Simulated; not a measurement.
The numbers below are computed, except where a source is named.
Q: The einsteinium ion Es2+ is in [Rn] 5f(5/2: 6, 7/2: 5). Code: a radial shooting solver on a logarithmic mesh with Libxc functionals. Model: Dirac Kohn-Sham, relativistic LDA (MacDonald-Vosko exchange, VWN5 correlation), spin-unpolarised, spherical densities, finite nucleus; Fermi nuclear charge, rms radius of each element as measured or else 0.836 A^(1/3) + 0.57 fm. Sub-shells are occupied by j as written (lower j first in brackets). One electron is removed from 5f7/2, 6p3/2, 6p1/2, 5f5/2 in turn, with full relaxation. Which removal costs least, and what does each cost?

A: 5f7/2 25.502 eV; 5f5/2 27.414 eV; 6p3/2 42.020 eV; 6p1/2 56.341 eV. The 5f7/2 electron leaves first.

Timing: 5 timed runs behind this took 0.28 to 0.29 s of wall time each (median 0.28 s), on one thread (processor not recorded).
